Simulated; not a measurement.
Consider the formal exchange of groups at the Si–C bond: `C[SiH2]P` + `CCC(Cl)CCl` → `P[SiH2]CCl` + `CCC(C)Cl`.

Program: an electronic-structure code. Geometries: PBE0-D4/def2-TZVP. ΔE: electronic, gas phase. CCSD(T)/CBS adds triple-zeta CCSD(T) − MP2 to the extrapolated MP2 energy (def2 sets, frozen cores). DFT in def2-TZVPP. One conformer a species, not always the lowest.

```
       level  ΔE (eV)
     ωB97M-V     0.13
HF/CBS(def2)     0.13
```

Question: What does CCSD(T)/CBS give? (An estimate is asked.)

Answer: Computed: +0.13 eV. The listed levels differ from it by 0.00, 0.00 eV.

Largest T1 diagnostic among the species: 0.012.

CCSD(T)/CBS has its own doubt, a few kJ/mol and more with outer-core shells, so smaller differences from it don't rank the levels.

Wall times of runs on species here: PBE0-D4/def2-TZVP vibrational analysis (3 runs), 1.9 to 3.4 min each. They ran on 2 to 4 threads of Arm Neoverse V1 or Arm Neoverse V2. Shared hosts; development build.
